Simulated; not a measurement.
Pulling on the Al1–H2 bond in AlF2H (SMILES [F][AlH][F]) (multiplicity 1 held, fragments rigid). Energies count from the point at 1.553 Å.
Geometry at that point (charge 0, multiplicity 1):
```xyz
4

Al    -0.29736    -0.20001    -0.23453
H     -1.37592    -0.92547    -1.08523
F     -0.21998     1.44164    -0.18461
F      0.80237    -1.04991     0.64396
```

R- and RO- levels are restricted; in cc, def2 and unpolarised 6-31G sets they are followed outwards from rest. Active spaces are followed from a long bond inwards. Curves can end on different states.

Frozen-core correlation.

Codes used: unnamed code (Gaussian orbitals).

R-PBE/cc-pV(T+d)Z gives 473.7 kJ/mol for the energy at R = 4.971 Å.

Predict the shift from PBE, with its sign, for: R-r2SCAN/cc-pV(T+d)Z, R-B3LYP/cc-pV(T+d)Z, R-wB97X-V/cc-pV(T+d)Z, R-MP2/cc-pV(T+d)Z, R-CCSD(T)/cc-pV(T+d)Z, SC-NEVPT2 on CASSCF(2,2)/cc-pV(T+d)Z, FIC-MRCISD+Q on CASSCF(2,2)/cc-pV(T+d)Z.

R-r2SCAN/cc-pV(T+d)Z 42.6; R-B3LYP/cc-pV(T+d)Z 51.7; R-wB97X-V/cc-pV(T+d)Z 169.9; R-MP2/cc-pV(T+d)Z 19.8; R-CCSD(T)/cc-pV(T+d)Z -125.1; SC-NEVPT2 on CASSCF(2,2)/cc-pV(T+d)Z -124.1; FIC-MRCISD+Q on CASSCF(2,2)/cc-pV(T+d)Z -103.2 kJ/mol. 4 of 7 lie above PBE; the widest gap is to R-wB97X-V/cc-pV(T+d)Z. This far out, coupled cluster on a closed-shell reference ends too high or turns over, so the R-CCSD(T) value, here below MRCISD+Q, reflects a failure of the method and is not the bond's true energy, however close it falls to NEVPT2.

Doubts at one or more of the structures used: a restricted determinant that unrestricted orbitals would lower (R-PBE/cc-pV(T+d)Z, R-r2SCAN/cc-pV(T+d)Z, R-B3LYP/cc-pV(T+d)Z, R-wB97X-V/cc-pV(T+d)Z, R-MP2/cc-pV(T+d)Z, R-CCSD(T)/cc-pV(T+d)Z); other coupled-cluster roots lie near (R-CCSD(T)/cc-pV(T+d)Z); T1 above 0.05 (R-CCSD(T)/cc-pV(T+d)Z).

The program is a quantum-chemistry and plane-wave code.
